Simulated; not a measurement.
Reactions of `[SiH3]N[SiH2][SiH2]Cl`.

Calculated with an electronic-structure code (gas phase, PBE0-D4/def2-TZVP geometries, no zero-point term in ΔE). CCSD(T)/CBS is the MP2 limit (def2-TZVPP, def2-QZVPP) plus CCSD(T) − MP2 in def2-TZVPP, frozen cores. This one scheme is used for every species. No spin–orbit coupling; open shells (•) take unrestricted orbitals. One conformer a species, not always the lowest.

```json
{"reaction": "`[SiH3]N[SiH2][SiH2]Cl` + `OC1[SiH2]S1` → `[SiH3]OC1[SiH2]S1` + `N[SiH2][SiH2]Cl`", "HF/CBS(def2) (kJ/mol)": "-33"}
{"reaction": "`[SiH3]N[SiH2][SiH2]Cl` + CH₃OH → `CO[SiH2][SiH2]Cl` + `N[SiH3]`", "HF/CBS(def2) (kJ/mol)": "-46"}
{"reaction": "`[SiH3]N[SiH2][SiH2]Cl` + H₂O → `O[SiH2][SiH2]Cl` + `N[SiH3]`", "HF/CBS(def2) (kJ/mol)": "-44"}
{"reaction": "`[SiH3]N[SiH2][SiH2]Cl` + `O[SiH2]O` → `O[SiH2]O[SiH2]Cl` + `[SiH3]N[SiH3]`", "HF/CBS(def2) (kJ/mol)": "-159"}
{"reaction": "`[SiH3]N[SiH2][SiH2]Cl` + HCl → `[SiH3]N[SiH2]Cl` + `[SiH3]Cl`", "HF/CBS(def2) (kJ/mol)": "-142"}
{"reaction": "`[SiH3]N[SiH2][SiH2]Cl` → `[NH][SiH3]`• + `[SiH2][SiH2]Cl`•", "HF/CBS(def2) (kJ/mol)": "333"}
{"reaction": "`[SiH3]N[SiH2][SiH2]Cl` + H₂ → `[SiH3]N[SiH3]` + `[SiH3]Cl`", "HF/CBS(def2) (kJ/mol)": "-63"}
{"reaction": "`[SiH3]N[SiH2][SiH2]Cl` + `[NH2][AlH2]` → `[NH2][AlH][SiH2][SiH2]Cl` + `N[SiH3]`", "HF/CBS(def2) (kJ/mol)": "45"}
{"reaction": "`[SiH3]N[SiH2][SiH2]Cl` + `O[SiH]` → `[SiH]O[SiH3]` + `N[SiH2][SiH2]Cl`", "HF/CBS(def2) (kJ/mol)": "-60"}
{"reaction": "`[SiH3]N[SiH2][SiH2]Cl` + silanol → `[SiH3]N[SiH2]O[SiH3]` + `[SiH3]Cl`", "HF/CBS(def2) (kJ/mol)": "-166"}
```

Question: Give the CCSD(T)/CBS values in the same order. (An estimate is asked.)

Answer: Computed: -26, -29, -24, -125, -116, 464, -22, 28, -40, -134 kJ/mol.

Largest T1 diagnostic: 0.016, for `O[SiH]`.

Wall-clock times of runs on species here (2 to 14 atoms): PBE0-D4/def2-TZVPP single point (24 runs), 0.05 to 10 s each on 2 to 4 threads, plus one NVIDIA H100 GPU for one of the runs; PBE0-D4/def2-TZVP vibrational analysis (21 runs), 0.15 s to 4 min each on 2 to 4 threads. They ran on various AMD EPYC, Arm Neoverse and Intel Xeon processors (where recorded). Some hosts and some GPUs were shared with other jobs. The program was a development build.
